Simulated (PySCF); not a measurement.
Species: C3H8N2OSi.
Numbering: `[O:1]=[CH:2][SiH:3]1[NH:4][CH2:5][CH2:6][NH:7]1`

Probes without a nucleus sit at each ring's centroid and 1 Å off its mean plane on both sides; NICS is minus the shielding there, NICSzz its component along the normal. Level: GIAO PBE0/pcSseg-1 (PySCF, non-relativistic, gas phase) on the PBE0-D3(BJ)/def2-SVP geometry, one conformer.

Ring bond lengths (Å), with Mayer bond orders in brackets: Si3–N4 1.735 (0.98), N4–C5 1.454 (0.96), C5–C6 1.529 (1.04), C6–N7 1.455 (0.96), N7–Si3 1.734 (0.95).

Question: Give the NICS values of each ring in ppm.

Answer: 
| ring | type | NICS(0) | NICS(1), two faces | NICS(1)zz, two faces | rms pucker (Å) | centre to ring atoms, mean (Å) |
| --- | --- | --- | --- | --- | --- | --- |
| Si3–N4–C5–C6–N7 | 5-membered ring with 2 N and Si; formal bonds all single | -7.8 | -3.0 / -2.1 | -3.8 / -3.7 | 0.15 | 1.33 |

Question: What do they say, and how far can they be read as aromaticity?

Answer: 
- Si3–N4–C5–C6–N7: mean NICS(1)zz -3.7 ppm, shielded. Si3, C5, C6 have four or more neighbours, and the NICS criterion for π rings isn't applied. NICS(0) lies 5 ppm below the mean NICS(1).

Question: List the ring angles and the Hirshfeld charges of the ring atoms.

Answer: 
- Si3–N4–C5–C6–N7: Si3 92.7° (+0.412 e), N4 110.9° (-0.248 e), C5 106.1° (-0.024 e), C6 106.2° (-0.024 e), N7 111.0° (-0.252 e); sum 527.0° against 540° for a flat convex ring.

Question: What are the shieldings of the ring atoms and their hydrogens in the same run (means over atoms taken as equivalent)?

Answer: 
```csv
atoms,environment,σ isotropic (ppm),"principal values of the symmetric part, first atom (ppm)"
Si3,SiH silicon,389.2,"355.9, 378.5, 433.0"
N4 (×2),silicon-bound nitrogen,239.7,"193.5, 241.9, 279.6"
C5 (×2),sp3 carbon bound to nitrogen,137.4,"120.2, 131.9, 159.3"
H on Si3,Si–H hydrogen,26.80,"23.1, 24.2, 33.0"
H on N4 (×2),N–H hydrogen,30.85,"22.3, 27.2, 42.8"
H on C5 (×2),methylene hydrogen,28.01,"23.6, 26.1, 34.5"
H on C5 (×2),methylene hydrogen,27.90,"22.5, 25.7, 35.1"
```

Question: How do the values depend on the level or the medium?

Answer: 
| level | NICS(0), Si3–N4–C5–C6–N7 | mean NICS(1)zz, Si3–N4–C5–C6–N7 |
| --- | --- | --- |
| PBE0/pcSseg-1, gas | -7.8 | -3.7 |
| WP04/pcSseg-1, gas | -7.5 | -2.9 |

The geometry is the same throughout.

Wall times with 15 atoms in the input: WP04/pcSseg-1 NMR shielding, 58 s; PBE0/pcSseg-1 NMR shielding, 72 s. They ran on one thread of Intel Xeon at 2.5 GHz. The times give a sense of scale, and aren't a controlled comparison. The hosts were shared, so the times are rough.
